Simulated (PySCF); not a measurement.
# How methods differ on the ionisation energy of Lr⁷¹⁺

Lr⁷¹⁺ [Ar] 3d10 4s2 4p2 (3P) → Lr⁷²⁺ [Ar] 3d10 4s2 4p1 (2P), as a difference of total energies. Calculation: PySCF 2.14, in an uncontracted even-tempered set (17 s from 13 bohr⁻², ratio 2.5; 14 p from 17 bohr⁻², ratio 2.5; 7 d from 30 bohr⁻², ratio 2.5; 4 f from 77 bohr⁻², ratio 2.7; 4 g from 110 bohr⁻², ratio 2.7); scalar relativity by spin-free X2C-1e. Correlated levels: outer shells: [Ne] frozen; virtual orbitals above 40 to 60 times the deepest correlated orbital energy dropped. The calculations carry no spin-orbit coupling.

```csv
method,ionisation energy (eV)
UHF,5510.3
LDA,5512.8
PBE,5512.2
PBE0,5512.0
r2SCAN,5512.5
M06-L,5510.6
SCS-MP2 (outer shells),5511.3
```

Problem. Estimate what MP2 (outer shells) gives.

Solution. 5511.5 eV, closest to SCS-MP2 (outer shells) among the rows shown.

Problem. Estimate what B3LYP gives.

Solution. 5513.0 eV, closest to LDA among the rows shown.

Spin-orbit coupling is strong in these open shells (close to jj coupling). The scalar numbers leave it out and a first-order estimate fails, so it can dominate the gap to the real levels.

Breit and QED terms and the two-electron picture change are absent.

For comparison: 5920 ± 60 eV (theoretical estimate listed by NIST; NIST Atomic Spectra Database, ionization energies).
